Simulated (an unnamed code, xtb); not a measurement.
One start relaxed at several levels (xtb for GFN2-xTB, else the unnamed code in def2-TZVP with def2 ECPs; the unnamed code runs restricted): W(O)F4 (intended: SMILES [O]=[W]([F])([F])([F])[F]), all coordinates scaled by 0.88.

```xyz
6

W      0.0727     0.1151    -0.0167
O      0.8528     1.3495    -0.2020
F     -0.7724    -1.2376     0.1853
F     -1.1771     0.7554     0.8374
F     -0.1885    -0.2344    -1.6023
F      1.2125    -0.7482     0.7983
```
Charge 0, spin multiplicity 1.

Bonds are judged by distance (1.2 times the sum of covalent radii, 1.32 for bridging hydrogen, 1.5 where pieces are held stiffly; atoms across a flat four-ring of two O, N, S or halogen bridges, and doubly bridged s-block atoms, are not joined).

```json
[
 {"level": "GFN2-xTB", "first stationary point": "minimum", "lowering from it (kcal/mol)": "0.0", "final structure": "same bonds", "point group": "C3v", "F–W bonds (Å)": "1.827 to 1.871", "O–W bonds (Å)": "1.673", "lowest mode (cm⁻¹)": "29", "rough cost (core-s, shared machine)": "-"},
 {"level": "PBE", "first stationary point": "minimum", "lowering from it (kcal/mol)": "0.0", "final structure": "same bonds", "point group": "C3v", "F–W bonds (Å)": "1.846 to 1.939", "O–W bonds (Å)": "1.723", "lowest mode (cm⁻¹)": "86", "rough cost (core-s, shared machine)": "200"},
 {"level": "PBE0", "first stationary point": "minimum", "lowering from it (kcal/mol)": "0.0", "final structure": "same bonds", "point group": "C3v", "F–W bonds (Å)": "___", "O–W bonds (Å)": "___", "lowest mode (cm⁻¹)": "90", "rough cost (core-s, shared machine)": "300"}
]
```

Task: Estimate the withheld PBE0 entries.

Result: 
- PBE0, F–W bonds (Å): 1.825 to 1.918
- PBE0, O–W bonds (Å): 1.697

Spin–orbit coupling is left out, which matters for heavy atoms.
GFN2-xTB: Another start of this set ends 22.5 kcal/mol lower at this level (same bonds; that end against this one: sorted bond angles differing by up to 70°; C4v).
PBE: Another start of this set ends 20.4 kcal/mol lower at this level (same bonds; that end against this one: F–W 1.87 against 1.85/1.94 Å; sorted bond angles differing by up to 75°; C4v).
PBE0: Another start of this set ends 21.1 kcal/mol lower at this level (same bonds; that end against this one: F–W 1.85 against 1.82/1.92 Å; sorted bond angles differing by up to 75°; C4v).
